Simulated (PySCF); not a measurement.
Members of one series of related molecules.

All values: wB97X-D/def2-SVPD (PySCF) at PBE0-D3(BJ)/def2-SVP geometries, gas phase, one conformer each. Core orbitals are frozen in the response; Δα² is half the sum of the squared differences of the principal polarisabilities. The calculation is non-relativistic, for gallium too.

Question: Rank by mean static polarisability, lowest first.
A. `[SiH3]O[C@H]1CC[O+]([GaH3-])C1`
B. `C=CC[C@H]1CC[O+]([GaH3-])C1`
C. `C[C@@H]1CC[O+]([GaH3-])C1`
D. `CC[C@H]1CC[O+]([GaH3-])C1`
E. `CS[C@@H]1CC[O+]([GaH3-])C1`
F. `FB(F)[C@@H]1CC[O+]([GaH3-])C1`

Answer: F (13.65 Å³), C (14.03 Å³), D (15.79 Å³), A (16.73 Å³), E (17.09 Å³), B (17.43 Å³).

Question: Rank by polarisability anisotropy Δα, highest first.
A. `[CH3:1][S:2][C@@H:3]1[CH2:4][CH2:5][O+:6]([GaH3-:7])[CH2:8]1` with C1–S2–C3–C4 -177°, S2–C3–C4–C5 -115°, C3–C4–C5–O6 -29°, C4–C5–O6–Ga7 -91°, C5–O6–C8–C3 -37°
B. `[CH3:1]/[N:2]=[CH:3]/[C@@H:4]1[CH2:5][CH2:6][O+:7]([GaH3-:8])[CH2:9]1` with N2–C3–C4–C5 106°, C3–C4–C5–C6 -88°, C4–C5–C6–O7 -40°, C5–C6–O7–Ga8 -104°, C6–O7–C9–C4 -9°
C. `[CH3:1][CH2:2][C@H:3]1[CH2:4][CH2:5][O+:6]([GaH3-:7])[CH2:8]1` with C1–C2–C3–C4 176°, C2–C3–C4–C5 119°, C3–C4–C5–O6 -21°, C4–C5–O6–Ga7 -104°, C5–O6–C8–C3 -40°
D. `[CH3:1][C@@H:2]1[CH2:3][CH2:4][O+:5]([GaH3-:6])[CH2:7]1` with C1–C2–C3–C4 -118°, C2–C3–C4–O5 20°, C3–C4–O5–Ga6 105°, C4–O5–C7–C2 40°
E. `[SiH3:1][O:2][C@H:3]1[CH2:4][CH2:5][O+:6]([GaH3-:7])[CH2:8]1` with Si1–O2–C3–C4 163°, O2–C3–C4–C5 78°, C3–C4–C5–O6 37°, C4–C5–O6–Ga7 117°, C5–O6–C8–C3 -6°

Answer: A (4.79 Å³), B (3.96 Å³), E (3.09 Å³), C (2.52 Å³), D (1.68 Å³).

Question: Rank by vertical ionisation energy (ΔSCF), highest first.
A. `CS[C@@H]1CC[O+]([GaH3-])C1`
B. `C=CC[C@H]1CC[O+]([GaH3-])C1`
C. `FB(F)[C@@H]1CC[O+]([GaH3-])C1`
D. `CC[C@H]1CC[O+]([GaH3-])C1`

Answer: C (10.05 eV), D (9.65 eV), B (9.48 eV), A (8.98 eV).

All values together:

| SMILES | formula | μ (D) | HOMO (eV) | LUMO (eV) | α (Å³) | Δα (Å³) | electrons | α per electron (Å³) | ΔSCF removal energy (eV) |
| --- | --- | --- | --- | --- | --- | --- | --- | --- | --- |
| FC[C@H]1CC[O+]([GaH3-])C1 | C5H12FGaO | 5.79 | -9.28 | 1.72 | 14.22 | 2.39 | 90 | 0.158 | 9.69 |
| C[C@@H]1CC[O+]([GaH3-])C1 | C5H13GaO | 4.76 | -9.29 | 1.79 | 14.03 | 1.68 | 82 | 0.171 | 9.69 |
| CS[C@@H]1CC[O+]([GaH3-])C1 | C5H13GaOS | 3.37 | -8.69 | 1.57 | 17.09 | 4.79 | 98 | 0.174 | 8.98 |
| C/N=C/[C@@H]1CC[O+]([GaH3-])C1 | C6H14GaNO | 6.11 | -9.25 | 1.16 | 17.10 | 3.96 | 96 | 0.178 | 9.54 |
| [SiH3]O[C@H]1CC[O+]([GaH3-])C1 | C4H13GaO2Si | 4.71 | -9.37 | 1.48 | 16.73 | 3.09 | 98 | 0.171 | 9.77 |
| FB(F)[C@@H]1CC[O+]([GaH3-])C1 | C4H10BF2GaO | 4.64 | -9.90 | 1.14 | 13.65 | 2.48 | 96 | 0.142 | 10.05 |
| CC[C@H]1CC[O+]([GaH3-])C1 | C6H15GaO | 4.69 | -9.28 | 1.79 | 15.79 | 2.52 | 90 | 0.175 | 9.65 |
| C=CC[C@H]1CC[O+]([GaH3-])C1 | C7H15GaO | 4.92 | -9.24 | 1.64 | 17.43 | 2.48 | 96 | 0.182 | 9.48 |

Conformers: `[F:1][CH2:2][C@H:3]1[CH2:4][CH2:5][O+:6]([GaH3-:7])[CH2:8]1` with F1–C2–C3–C4 -57°, C2–C3–C4–C5 160°, C3–C4–C5–O6 -28°, C4–C5–O6–Ga7 -143°, C5–O6–C8–C3 16°; `[CH3:1][C@@H:2]1[CH2:3][CH2:4][O+:5]([GaH3-:6])[CH2:7]1` with C1–C2–C3–C4 -118°, C2–C3–C4–O5 20°, C3–C4–O5–Ga6 105°, C4–O5–C7–C2 40°; `[CH3:1][S:2][C@@H:3]1[CH2:4][CH2:5][O+:6]([GaH3-:7])[CH2:8]1` with C1–S2–C3–C4 -177°, S2–C3–C4–C5 -115°, C3–C4–C5–O6 -29°, C4–C5–O6–Ga7 -91°, C5–O6–C8–C3 -37°; `[CH3:1]/[N:2]=[CH:3]/[C@@H:4]1[CH2:5][CH2:6][O+:7]([GaH3-:8])[CH2:9]1` with N2–C3–C4–C5 106°, C3–C4–C5–C6 -88°, C4–C5–C6–O7 -40°, C5–C6–O7–Ga8 -104°, C6–O7–C9–C4 -9°; `[SiH3:1][O:2][C@H:3]1[CH2:4][CH2:5][O+:6]([GaH3-:7])[CH2:8]1` with Si1–O2–C3–C4 163°, O2–C3–C4–C5 78°, C3–C4–C5–O6 37°, C4–C5–O6–Ga7 117°, C5–O6–C8–C3 -6°; `[F:1][B:2]([F:3])[C@@H:4]1[CH2:5][CH2:6][O+:7]([GaH3-:8])[CH2:9]1` with F1–B2–C4–C5 -45°, B2–C4–C5–C6 -101°, C4–C5–C6–O7 7°, C5–C6–O7–Ga8 88°, C6–O7–C9–C4 45°; `[CH3:1][CH2:2][C@H:3]1[CH2:4][CH2:5][O+:6]([GaH3-:7])[CH2:8]1` with C1–C2–C3–C4 176°, C2–C3–C4–C5 119°, C3–C4–C5–O6 -21°, C4–C5–O6–Ga7 -104°, C5–O6–C8–C3 -40°; `[CH2:1]=[CH:2][CH2:3][C@H:4]1[CH2:5][CH2:6][O+:7]([GaH3-:8])[CH2:9]1` with C1–C2–C3–C4 117°, C2–C3–C4–C5 -59°, C3–C4–C5–C6 134°, C4–C5–C6–O7 -30°, C5–C6–O7–Ga8 -114°, C6–O7–C9–C4 -33°.

Question: By how much does the ΔSCF value exceed −ε(HOMO) over the species that have both?

Answer: By 0.15 to 0.41 eV, 0.32 eV on average, over 8 species.

Time and hardware: 8 timed runs behind this (TDDFT wB97X-D/def2-SVPD; inputs of 19 to 24 atoms) took 5.7 to 27 min of wall time each (median 9 min), on one thread of various Arm Neoverse and Intel Xeon processors. The hosts were shared, so the times are rough.
